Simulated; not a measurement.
Reactions of `F[CH]([SiH3])[GaH2]`.

Gas-phase electronic energies from the program, PBE0-D4/def2-TZVP geometries. CCSD(T)/CBS adds triple-zeta CCSD(T) − MP2 to the extrapolated MP2 energy (def2 sets, frozen cores). This one scheme is used for every species. Functionals use def2-TZVPP. Elements past krypton have def2 core potentials. For Ga, Sb, Se outer-core shells are correlated without core-valence functions, which leaves a few kJ/mol of doubt a bond. Scalar relativity is left out up to krypton. Each species was taken in one conformer, which may not be the lowest.

```json
{"reaction": "`F[CH]([SiH3])[GaH2]` + `BC` → `B[CH2][GaH2]` + `FC[SiH3]`", "r2SCAN-D4 (eV)": "-0.38", "PBE-D4 (eV)": "-0.38"}
{"reaction": "`F[CH]([SiH3])[GaH2]` + `O[SiH2][SiH3]` → `O[SiH]([SiH3])[GaH2]` + `FC[SiH3]`", "r2SCAN-D4 (eV)": "-0.32", "PBE-D4 (eV)": "-0.38"}
{"reaction": "`F[CH]([SiH3])[GaH2]` + `[OH][SbH2]` → `[GaH2][O][SbH2]` + `FC[SiH3]`", "r2SCAN-D4 (eV)": "-0.97", "PBE-D4 (eV)": "-0.88"}
{"reaction": "`F[CH]([SiH3])[GaH2]` + `CB[SiH2]N` → `C[BH][GaH2]` + `N[SiH2]C(F)[SiH3]`", "r2SCAN-D4 (eV)": "-0.19", "PBE-D4 (eV)": "-0.17"}
{"reaction": "`F[CH]([SiH3])[GaH2]` + `CB(O)F` → `CB(O)[SiH3]` + `F[CH](F)[GaH2]`", "r2SCAN-D4 (eV)": "2.34", "PBE-D4 (eV)": "2.18"}
{"reaction": "`F[CH]([SiH3])[GaH2]` + `Cl[BH][ZnH]` → `Cl[BH][GaH2]` + `F[CH]([SiH3])[ZnH]`", "r2SCAN-D4 (eV)": "-0.03", "PBE-D4 (eV)": "-0.03"}
{"reaction": "`F[CH]([SiH3])[GaH2]` + `C[Si](O)(F)Cl` → `C[Si](O)([SiH3])Cl` + `F[CH](F)[GaH2]`", "r2SCAN-D4 (eV)": "2.22", "PBE-D4 (eV)": "1.99"}
{"reaction": "`F[CH]([SiH3])[GaH2]` + H–F → `[F][GaH2]` + `FC[SiH3]`", "r2SCAN-D4 (eV)": "-1.24", "PBE-D4 (eV)": "-1.13"}
{"reaction": "`F[CH]([SiH3])[GaH2]` + `C[SeH]` → `C[Se][GaH2]` + `FC[SiH3]`", "r2SCAN-D4 (eV)": "-1.37", "PBE-D4 (eV)": "-1.33"}
{"reaction": "`F[CH]([SiH3])[GaH2]` + `SS` → `FC([SiH3])SS` + `[GaH3]`", "r2SCAN-D4 (eV)": "0.06", "PBE-D4 (eV)": "0.05"}
```

Question: Give the CCSD(T)/CBS values in the same order. (Estimate.)

Answer: the program gave: -0.40, -0.27, -0.97, -0.18, 2.44, 0.01, 2.34, -1.11, -1.35, 0.15 eV.

Largest T1 diagnostic: 0.016, for `[GaH2][O][SbH2]`.

Wall-clock times of runs on species here (2 to 13 atoms): PBE-D4/def2-TZVPP single point (26 runs), 0.2 to 4.6 s each; r2SCAN-D4/def2-TZVPP single point (26 runs), 0.5 to 9.5 s each; PBE0-D4/def2-TZVP relaxation (26 runs), 0.76 s to 2.8 min each; PBE0-D4/def2-TZVP vibrational analysis (24 runs), 1.2 s to 4.1 min each. They ran on 2 to 4 threads of various AMD EPYC, Arm Neoverse and Intel Xeon processors (where recorded). Some hosts were shared, so the times are rough. The program was a development build.
